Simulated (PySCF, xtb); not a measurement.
3,4-difluoro-2H-oxete (C₃H₂F₂O), SMILES FC1=C(F)OC1.

The structure is a stationary point at B3LYP-D3(BJ)/def2-SVP.

Calculation: PySCF 2.14.0 with C-PCM-PBE0/def2-SVP.

The values are the electrostatic part of the solvation free energy, E(continuum) − E(gas) at the gas-phase geometry, in a cavity of scaled van der Waals radii (PySCF's table); cavitation and dispersion terms are not included. In vacuum the orbital gap is 7.66 eV. The dipole moment in vacuum is 1.62 D.

Computed values in water (ε = 78.36), 1-octanol (ε = 9.86), dimethylsulfoxide (ε = 46.83):
```tsv
solvent	ε	ΔG(elec) (kcal/mol)	dipole (D)	gap (eV)
water	78.36	-2.9	2.06	7.73
1-octanol	9.86	-2.6	2.02	7.72
dimethylsulfoxide	46.83	-2.9	2.06	7.73
```

For comparison, GFN2-xTB/ALPB(water) (xtb, at the GFN2-xTB geometry, all terms of that model) gives -1.7 kcal/mol.
